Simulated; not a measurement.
Two isomers of CH7AlOSSi: A = `C[S][Al]([OH])[SiH3]`, B = `[AlH2][CH](S)O[SiH3]`.

Computed with an electronic-structure code on PBE0-D4/def2-TZVP structures; ΔE is electronic, products minus reactants. CBS: MP2 limit from def2 TZ/QZ plus the TZ coupled-cluster correction, frozen cores. DFT in def2-TZVPP. B3LYP here is the variant with VWN-RPA as its local correlation; programs differ in this. One conformer a species, not always the lowest. Close contacts that the SMILES don't draw, and that count in the energies: S···Al 2.50 Å in `[AlH2][CH](S)O[SiH3]`.

A:

```xyz
12

C     0.928    1.612    1.164
S     0.100    2.049   -0.399
Al   -0.602    0.107   -1.092
O    -1.432    0.011   -2.565
Si   -0.234   -1.949    0.177
H     0.534    2.251    1.952
H     1.998    1.781    1.062
H     0.758    0.571    1.443
H    -1.617    0.754   -3.136
H    -0.964   -3.101   -0.417
H    -0.684   -1.796    1.591
H     1.216   -2.292    0.221
```

B:

Z-matrix (Å, degrees):
```
Al
S 1 2.500
C 1 1.967 2 49.0
H 1 1.584 2 105.6 3 -113.3
H 1 1.584 2 112.2 3 106.8
H 2 1.347 1 82.3 3 103.0
O 3 1.378 1 126.9 2 -112.5
H 3 1.098 1 114.5 2 96.8
Si 7 1.660 3 123.6 1 165.6
H 9 1.485 7 111.1 3 -79.6
H 9 1.488 7 109.2 3 40.8
H 9 1.480 7 105.9 3 160.8
```

Question: Which is lower in electronic energy at CCSD(T)/CBS, and by how much? (An estimate is asked.)

Answer: Computed: A, by 254.2 kJ/mol.

Question: Give E(B) − E(A) in kJ/mol with MP2/def2-TZVPP, r2SCAN-D4, B2PLYP, CCSD/def2-TZVPP, CCSD(T)/def2-TZVPP, ωB97M-V, B3LYP. (An estimate is asked.)

Answer: The calculation gave: MP2/def2-TZVPP 252.6, r2SCAN-D4 248.5, B2PLYP 250.3, CCSD/def2-TZVPP 253.5, CCSD(T)/def2-TZVPP 250.4, ωB97M-V 240.1, B3LYP 249.5. None reverses the order clearly.

Largest T1 diagnostic: 0.013.

The D4 term adds −5.8 kJ/mol with B3LYP and −2.7 kJ/mol with PBE0; it sums over pairs of atoms, weighted by their polarisabilities, and B3LYP, whose exchange is more repulsive, gets the larger term. From PBE to PBE0 (25 % exact exchange), in def2-TZVPP and without D4, E(B) − E(A) moves by +5.3 kJ/mol.

Wall-clock times of runs on species here (12 atoms): PBE0-D4/def2-TZVPP single point (2 runs), 1.4 to 3.9 s each; B97M-V/def2-TZVPP single point, 3.2 s; r2SCAN-D4/def2-TZVPP single point (2 runs), 2 to 5.5 s each; PBE0-D4/def2-TZVP relaxation (2 runs), 16 to 25 s each; PBE0-D4/def2-TZVP vibrational analysis, 74 s; CCSD(T)/def2-TZVPP single point (2 runs), 57 s to 3.1 min each. They ran on 4 threads of AMD EPYC 9R45 or Arm Neoverse V2. The hosts were shared, and the program was a development build.
